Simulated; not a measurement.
Reactions of CH$_{8}$GeOSi, SMILES `C[SiH2][GeH2][OH]`.

Gas-phase electronic energies from the program, PBE0-D4/def2-TZVP geometries. CBS: MP2 limit from def2 TZ/QZ plus the TZ coupled-cluster correction, frozen cores. This one scheme is used for every species. Elements past krypton have def2 core potentials. For Ga, Ge, I, Sn outer-core shells are correlated without core-valence functions, which leaves a few kJ/mol of doubt a bond. Scalar relativity is left out up to krypton. One conformer a species, not always the lowest.

```csv
reaction,HF/CBS(def2) (eV),CCSD/CBS(def2) (eV)
`C[SiH2][GeH2][OH]` + `[GaH3]` → `C[SiH2][GaH2]` + `[OH][GeH3]`,-0.03,-0.03
`C[SiH2][GeH2][OH]` + `OC[SiH2]F` → `COC[SiH2]F` + `[OH][GeH2][SiH3]`,0.76,0.90
`C[SiH2][GeH2][OH]` + HI → `[OH][GeH2][I]` + `C[SiH3]`,-1.06,-0.85
`C[SiH2][GeH2][OH]` + H₂S → `C[SiH2][GeH2][SH]` + H₂O,-0.21,-0.36
`C[SiH2][GeH2][OH]` + `O[SiH2]O` → `O[SiH2][O][GeH2][OH]` + `C[SiH3]`,-0.78,-0.50
`C[SiH2][GeH2][OH]` + `[NH2][SnH3]` → `C[SiH2][NH][SnH3]` + `[OH][GeH3]`,-0.70,-0.56
`C[SiH2][GeH2][OH]` + H₂ → `[OH][GeH2][SiH3]` + CH₄,-0.52,-0.32
`C[SiH2][GeH2][OH]` + CH₄ → `C[SiH2][GeH2][CH3]` + H₂O,0.55,0.34
`C[SiH2][GeH2][OH]` + `C[SiH](O)Cl` → `[OH][GeH2][CH2][SiH](O)Cl` + `C[SiH3]`,0.01,-0.04
`C[SiH2][GeH2][OH]` + H₂ → `C[SiH2][GeH3]` + H₂O,-0.13,-0.12
```

Question: Give the CCSD(T)/CBS values in the same order. (Best estimate.)

Answer: Computed: -0.03, 0.90, -0.84, -0.37, -0.49, -0.54, -0.28, 0.33, -0.06, -0.08 eV.

Largest T1 diagnostic: 0.013, for `[GaH3]`.

Wall times of runs on species here (2 to 14 atoms): PBE0-D4/def2-TZVP relaxation (23 runs), 0.15 s to 4 min each on 2 to 4 threads, plus one NVIDIA H100 GPU for 3 of the runs; PBE0-D4/def2-TZVP vibrational analysis (17 runs), 0.15 s to 5.6 min each on 2 to 4 threads. They ran on various AMD EPYC, Arm Neoverse and Intel Xeon processors (where recorded). Some hosts and some GPUs were shared, and the program was a development build.
